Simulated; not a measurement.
Question: Cm2+, 94 electrons, occupied as [Xe] 4f14 5d10 5f8 6s1 6p6 7s1 (not the ground configuration). Method: scalar-relativistic Kohn-Sham, PBE, spin-polarised, spherical densities, finite nucleus; open shells are filled with parallel spins first (spin-orbit coupling, left out, can overturn this in heavy ions); Fermi nuclear charge, rms radius 5.8153 fm; computed with a radial shooting solver on a logarithmic mesh with Libxc functionals. Some entries of the table are withheld. Estimate them.

orbital,occ.,eigenvalue (hartree),<r> (bohr)
1s up,1,-4730.277,0.01280
1s down,1,-4730.273,0.01280
2s up,1,-899.7750,0.05371
2s down,1,-899.7724,0.05371
2p up,3,-736.4694,0.05065
2p down,3,-736.4669,0.05065
3s up,1,-230.7966,0.1387
3s down,1,-230.7690,0.1387
3p up,3,-185.9030,0.1439
3p down,3,-185.8740,0.1439
3d up,5,-149.3633,0.1312
3d down,5,-149.3402,0.1312
4s up,1,-60.75108,0.2989
4s down,1,-60.73169,0.2989
4p up,3,-46.10354,0.3237
4p down,3,-46.08672,0.3237
4d up,5,-32.20784,0.3351
4d down,5,-32.18912,0.3350
4f up,7,-17.80647,0.3275
4f down,7,-17.77841,0.3274
5s up,1,-14.27589,0.6144
5s down,1,-14.18919,0.6129
5p up,3,-9.66542,0.6940
5p down,3,-9.55267,0.6916
5d up,5,-5.03872,0.8076
5d down,5,-4.89806,0.8039
6s up,1,(1),1.341
6s down,0,(2),1.354
6p up,3,-1.56642,1.654
6p down,3,-1.44277,1.687
5f up,7,-0.86309,1.210
5f down,1,-0.70919,1.243
7s up,1,-0.63415,3.232
7s down,0,-0.57743,3.276

Answer: 
(1) 6s up eigenvalue (hartree): -2.68120
(2) 6s down eigenvalue (hartree): -2.52203

Cost: the run behind this took 0.45 s of wall time on one thread of Arm Neoverse N1. The host was shared with other jobs, which can slow a run.
